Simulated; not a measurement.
Exchange energies: the exact (Fock) value of the Kohn-Sham orbitals and density-functional approximations, as 100 (|E| - |E exact|)/|E exact|, negative where the magnitude is too small. Species: Rg [Rn] 5f14 6d10 7s1; Be [He] 2s2; Rb [Kr] 5s1; Li [He] 2s1; Fr [Rn] 7s1. Method: non-relativistic Kohn-Sham, exchange-only PBE, spin-polarised, spherical densities, point nucleus; computed with a radial shooting solver on a logarithmic mesh with Libxc functionals. Every spin shell is full or empty, so the densities are truly spherical. Functionals are evaluated on that one density, not self-consistently.

| functional | Rg | Be | Rb | Li | Fr |
|---|---|---|---|---|---|
| exact (hartree) | -586.827 | -2.65221 | -97.7680 | -1.76643 | -394.275 |
| LDA | -3.29 | -13.14 | -5.47 | -13.49 | -3.70 |
| PBE | -0.35 | -0.93 | -0.41 | -1.05 | -0.38 |
| revPBE | -0.29 | +0.36 | -0.23 | +0.34 | -0.30 |
| RPBE | -0.26 | +0.73 | -0.16 | +0.65 | -0.27 |
| PW86 | -0.52 | +0.80 | +0.02 | +0.75 | -0.46 |
| WC | -0.56 | -3.05 | -0.95 | -3.16 | -0.64 |
| B86b | -0.05 | -0.06 | +0.06 | -0.13 | -0.05 |
| G96 | +0.45 | -0.17 | +0.33 | +0.07 | +0.43 |
| TPSS | -0.52 | +0.51 | -0.12 | +0.49 | -0.49 |
| MS2 | -0.71 | +0.63 | -0.44 | +0.65 | -0.71 |
| MVS | +0.01 | -0.32 | +0.04 | +0.14 | +0.03 |

Time and hardware: 5 timed runs behind this took 0.11 to 0.45 s of wall time each (median 0.24 s), on one thread (processor not recorded).
